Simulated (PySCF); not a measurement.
A GIAO shielding run with PySCF (density fitting, non-relativistic, gas phase) on `CC(C)[P@H+]1C=C1C(F)(F)F`, [C6H9F3P]+:

```
$ OMP_NUM_THREADS=1 python probes_run.py task.json out

{"job": {"kind": "nmr", "xc": "PBE0", "basis": "pcSseg-1"}, "charge": 1, "multiplicity": 1}
C     -1.664737    -0.585778     1.331163
C     -1.412097    -0.537738    -0.174486
C     -1.482497     0.862102    -0.765879
P      0.291509    -1.223588    -0.449459
C      1.519159    -0.544551    -1.581931
C      1.661044    -0.075277    -0.348377
C      2.439707     0.868434     0.511408
F      2.793462     0.274100     1.649567
F      1.668501     1.916104     0.825478
F      3.526287     1.311978    -0.097470
H     -2.691601    -0.285533     1.527923
H     -1.534251    -1.590654     1.732855
H     -1.005859     0.097621     1.864374
H     -2.109351    -1.205448    -0.693582
H     -0.791765     1.542673    -0.270369
H     -1.275493     0.860584    -1.835122
H     -2.487954     1.251840    -0.623679
H      0.637334    -2.428754     0.134619
H      1.908798    -0.498865    -2.579687
```

Hardware: 1 thread of an Intel Xeon Platinum 8488C, shared host. The job also computes population analyses, field gradients, ring-centre shieldings.

**Question.** How large is the calculation?

**Answer.** 86 electrons, 222 basis functions and 1172 auxiliary functions.

**Question.** How long does it take, and how much memory does it need?

**Answer.** 53 s of wall time, with 14 SCF cycles and 5 response iterations; peak memory 1.1 GiB. Times on a shared host scatter by some tens of per cent.
